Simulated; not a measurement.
The rutherfordium ion Rf4+, configuration [Rn] 5f14. All-electron calculation, non-relativistic Kohn-Sham, LDA (Slater exchange, Perdew-Wang correlation), spin-polarised, spherical densities, point nucleus; relativity is left out, which matters for an element this heavy. Program: a radial shooting solver on a logarithmic mesh with Libxc functionals.

Radial electron density D(r) = 4 pi r^2 rho(r):

r (bohr)   D(r) (e/bohr)
0.0006486          3.762
0.0007491          4.914
0.0008651          6.398
0.0009991          8.298
0.001163           10.87
0.001343           13.96
0.001551           17.84
0.001792           22.63
0.002086           28.86
0.002409           35.99
0.002782           44.44
0.003239           54.79
0.00374            65.89
0.004319           77.99
0.004988           90.68
0.005807           104.0
0.006707           115.6
0.007746           125.3
0.008945           132.1
0.01041            135.5
0.01203            135.1
0.01389            132.2
0.01604            128.5
0.01867            127.0
0.02157            130.6
0.02491            141.0
0.029              158.3
0.03349            177.0
0.03867            192.0
0.04466            197.9
0.05199            192.7
0.06005            181.5
0.06935            173.4
0.08009            175.8
0.09324            188.2
0.1077             197.9
0.1244             192.6
0.1448             169.9
0.1672             147.4
0.1931             140.5
0.223              148.9
0.2596             153.4
0.2998             135.1
0.3462             99.43
0.3999             67.99
0.4655             56.09
0.5376             59.41
0.6209             61.19
0.717              53.65
0.8347             39.71
0.964              27.87
1.113              19.99
1.296              14.60
1.497              10.43
1.729              6.644
1.996              3.588
2.324              1.508
2.684             0.5242
3.1               0.1403
3.58             0.02790
4.168           0.003518
4.813          0.0003329

D(r) has 5 maxima, at r = 0.0110, 0.0450, 0.111, 0.249, 0.597 bohr, and minima at 0.0182, 0.0722, 0.189, 0.473 bohr, inside which lie 1.88, 11.34, 31.47, 62.10 electrons.

Run time: the run behind this needed 0.48 s of wall time on one thread (processor not recorded).
